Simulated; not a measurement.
Reactions of C2H7BO (`BCOC`).

Computed with an electronic-structure code on PBE0-D4/def2-TZVP structures; ΔE is electronic, products minus reactants. CBS: MP2 limit from def2 TZ/QZ plus the TZ coupled-cluster correction, frozen cores. This one scheme is used for every species. Double bonds are as drawn, so ΔE can hold a change between cis and trans. DFT in def2-TZVPP. Triplets are unrestricted, without spin–orbit coupling. For As, Mg outer-core shells are correlated without core-valence functions, which leaves a few kJ/mol of doubt a bond. Scalar relativity is left out up to krypton. One conformer a species, not always the lowest. Close contacts that the SMILES don't draw, and that count in the energies: O···B 1.68 Å in `BCO`.

| reaction | CCSD(T)/CBS(def2) (kJ/mol) |
| --- | --- |
| `BCOC` + `CC(=O)O` → `COCOC(C)=O` + BH₃ | ? |
| `BCOC` + `C/N=C/O` → `BCO/C=N/C` + CH₃OH | 4 |
| `BCOC` + `CCO` → `BOCC` + `COC` | -151 |
| `BCOC` → `BOC` + `[CH2]` (triplet) | 246 |
| `BCOC` + `N=C[Si](O)(F)[SiH3]` → `COCBC=N` + `O[SiH](F)[SiH3]` | -5 |
| `BCOC` + `N[SiH2]F` → `BN[SiH2]F` + `COC` | -131 |
| `BCOC` + `C[CH2][Mg][OH]` → `C[CH](C)[Mg][OH]` + `BCO` | -30 |
| `BCOC` + `[AsH3]` → `B[AsH2]` + `COC` | ? |
| `BCOC` + H–F → `COCF` + BH₃ | 56 |
| `BCOC` + `OB(S)Cl` → `BSB(O)Cl` + `COC` | ? |

**Question.** Fill in the missing values. (Estimate.)

**Answer.** The calculation gave: `BCOC` + `CC(=O)O` → `COCOC(C)=O` + BH₃: +56.0 kJ/mol; `BCOC` + `[AsH3]` → `B[AsH2]` + `COC`: -23.7 kJ/mol; `BCOC` + `OB(S)Cl` → `BSB(O)Cl` + `COC`: -74.7 kJ/mol.

Largest T1 diagnostic: 0.015, for `CC(=O)O`.

Wall times of runs on species here (2 to 15 atoms): PBE0-D4/def2-TZVPP single point (26 runs), 0.15 to 4.8 s each on 2 to 4 threads, plus one NVIDIA H100 GPU for 2 of the runs; PBE0-D4/def2-TZVP vibrational analysis (22 runs), 1.2 s to 5 min each on 2 to 4 threads. They ran on various AMD EPYC, Arm Neoverse and Intel Xeon processors (where recorded). Some hosts and some GPUs were shared, and the program was a development build.
